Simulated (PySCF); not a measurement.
## Core-level binding energies of BMe2(vinyl)

Compound: BMe2(vinyl), C₄H₉B.
Z-matrix (Å and degrees, PBE0-D3(BJ)/def2-SVP geometry), rows numbered from 1:
```
B 
C   1  1.5745
H   2  1.1079  1  106.68
H   2  1.1001  1  115.03  3  -118.49
H   2  1.1024  1  112.76  3   115.13
C   1  1.5732  2  119.44  3   103.26
H   6  1.1036  1  110.40  2   -46.95
H   6  1.0993  1  116.60  2  -171.54
H   6  1.1059  1  107.84  2    67.16
C   1  1.5655  2  118.19  3   -75.81
C  10  1.3424  1  124.16  2   177.36
H  10  1.0992  1  119.00  2    -2.61
H  11  1.0957 10  121.41  1    -0.03
H  11  1.0960 10  122.70  1   179.98
```

Computed with PySCF 2.14.0, delta-SCF UKS SCAN, pcX-2 on the ionised atom, pcseg-1 elsewhere, spin-free X2C. Binding energies are ΔSCF values: E(core-ionised, relaxed orbitals) − E(ground state) at a fixed geometry, referred to the vacuum level.

Question: List the computed XPS lines with their assignment.

Answer: 
```
atom(s)   bonded to  level  binding energy (eV)  above the level's lowest (eV)  count
     B1         3 C   B 1s               195.18                           0.00      1
  C2/C6   3 H and B   C 1s               289.83                           0.00      2
    C10  C, H and B   C 1s               289.93                          +0.10      1
    C11   C and 2 H   C 1s               290.53                          +0.70      1
```

The listed C 1s values span 0.70 eV, from C2/C6 (bonded to 3 H and B) to C11 (bonded to C and 2 H). The widest gap between neighbouring values is 0.60 eV, between 289.93 and 290.53 eV.

Question: Which photon wavelength matches the C 1s of C10 threshold?

Answer: λ = hc/E = 12398.42 eV Å / 289.93 eV = 42.763 Å.

Topologically equivalent atoms share the value of their first member; where this conformer doesn't relate them by symmetry, their own values could differ. Isolated species at its PBE0-D3(BJ)/def2-SVP geometry (one conformer only).

Run time: the PySCF run behind this (14 atoms in its input) needed 38 s (wall time) on one thread of Intel Xeon at 2.7 GHz, with a peak memory of 0.46 GiB. The host was shared with other jobs, which can slow a run.
